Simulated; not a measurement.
Results of a calculation; reference values are marked as such.
All-electron atom: Cd3+ in [Ar] 3d10 4s2 4p4 4d9 5s2 (not the ground configuration).

Code: a radial shooting solver on a logarithmic mesh with Libxc functionals. Model: Dirac Kohn-Sham, exchange-only LDA, spin-unpolarised, spherical densities, finite nucleus; open shells are shared between the two j in proportion to 2j + 1; Fermi nuclear charge, rms radius 4.6087 fm.

Energy parts (hartree):
total: -5578.61746
kinetic: 5851.60317
electron-nucleus: -13465.45200
Hartree: 2178.26976
exchange: -143.03839

Orbitals (lengths in bohr, moments of r in powers of bohr; r(max) is where P^2 peaks):
orbital     occ.  eigenvalue (hartree)   r(max)
1s1/2          2             -974.9665  0.01970
2s1/2          2             -146.3824   0.1115
2p1/2          2             -136.5020  0.08596
2p3/2          4             -129.4374  0.09032
3s1/2          2             -28.81812   0.3244
3p1/2          2             -24.84980   0.3105
3p3/2          4             -23.58712   0.3206
3d3/2          4             -16.53188   0.2637
3d5/2          6             -16.27490   0.2666
4s1/2          2              -5.65116   0.7891
4p1/2    1.33333              -4.34813   0.8184
4p3/2    2.66667              -4.11718   0.8423
4d3/2        3.6              -2.06479   0.9341
4d5/2        5.4              -2.03193   0.9429
5s1/2          2              -1.31498    1.942

The highest occupied level is 5s1/2 at -35.783 eV. The electron density at the nucleus is 1.589e+05 e/bohr^3.

Time and hardware: the calculation behind this took 0.1 s of wall time on one thread (processor not recorded).
